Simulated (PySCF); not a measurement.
Isomers of C2H6BN. Gas-phase values, no solvent. One relaxed conformer stands for each flexible species; it need not be the lowest. Strings in code marks are SMILES.

Quantity: vertical ionisation energy (energy after one electron is removed minus that of the parent at the parent's geometry), in eV.

Level 1: SVWN5/6-31G* // B3LYP-D3(BJ)/def2-TZVP (PySCF)
Level 2: minus the HOMO energy of HF/STO-3G // B3LYP-D3(BJ)/def2-TZVP (PySCF)
Level 3: minus the HOMO energy of PBE-D3(BJ)/def2-TZVP // B3LYP-D3(BJ)/def2-TZVP (PySCF)
Level 4: minus the HOMO energy of SVWN5/6-31G* // B3LYP-D3(BJ)/def2-TZVP (PySCF)

```tsv
species	level 1	level 2	level 3	level 4
`N[C@@H]1BC1`	8.44	8.18	5.29	4.90
`C=BNC`	8.13	6.10	4.80	4.38
`B=NCC`	9.86	8.80	6.44	6.26
`[H]/N=C(\B)C`	9.42	8.63	6.04	5.82
`[H]/N=C\CB`	9.54	9.22	6.07	5.75
`[H]/B=C(\C)N`	7.19	5.41	4.11	3.76
`[H]/B=C/NC`	7.21	5.36	4.16	3.79
```
